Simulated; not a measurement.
The gradient vanishes at this geometry of [boroxine]+ (point group C2v).

```xyz
9

B     -0.6923     1.2993     0.2737
O     -1.2415     0.0230     0.2212
B     -0.6800    -1.2059    -0.0211
O      0.6685    -1.2546    -0.2643
B      1.3604    -0.0709    -0.2479
O      0.6549     1.0779     0.0105
H     -1.2336     2.3151     0.4878
H     -1.3761    -2.1810    -0.0124
H      2.5398    -0.0027    -0.4476
```
Charge +1, spin multiplicity 2.

### Question
A frequency calculation with B3LYP (VWN5)/def2-TZVP, unrestricted follows. What does it show?

### Answer
Minimum. Modes (cm⁻¹): 164, 261, 321, 335, 478, 659 (the lowest ones). No other multiplicity that converged ends lower. At this point <S²> = 0.76.
